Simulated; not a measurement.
Effect of the nuclear size on the californium ion Cf3+, [Rn] 5f9. All-electron calculation, Dirac Kohn-Sham, relativistic LDA (MacDonald-Vosko exchange, VWN5 correlation), spin-unpolarised, spherical densities, finite nucleus; open shells fill j = l - 1/2 first; Fermi nuclear charge, rms radius 5.84 fm. Program: a radial shooting solver on a logarithmic mesh with Libxc functionals. The rms radius is varied about that value; shifts are against it.

rms radius (fm)	total energy shift (eV)	density at nucleus (e/bohr^3)	1s1/2 shift (meV)	2s1/2 shift (meV)	5p1/2 shift (meV)	6s1/2 shift (meV)	6p1/2 shift (meV)	5f7/2 shift (meV)	7s1/2 (empty) shift (meV)
4.6923	-234	1.164e+07	-88300	-15900	-22.7	-57.4	-3.39	4.70	-10.3
5.5572	-59.9	1.042e+07	-22600	-4060	-5.82	-14.7	-0.872	1.20	-2.63
5.8435	0	1.008e+07	0.000	0.000	0.000	0.000	0.000	0.000	0.000
6.3168	101	9.576e+06	38200	6870	9.88	24.8	1.48	-2.03	4.44
6.5681	156	9.333e+06	58900	10600	15.3	38.2	2.29	-3.14	6.85

Slopes of the eigenvalues against <r^2> in GHz/fm^2, as finite differences over the two radii next to the reference (eigenvalue slopes, not the field-shift constants of lines): 1s1/2 1630000, 2s1/2 293000, 5p1/2 421, 6s1/2 1060, 6p1/2 63.1, 5f7/2 -86.7, 7s1/2 (empty) 190.

Timing: 5 timed runs behind this took 0.3 to 0.31 s of wall time each (median 0.31 s), on one thread (processor not recorded).
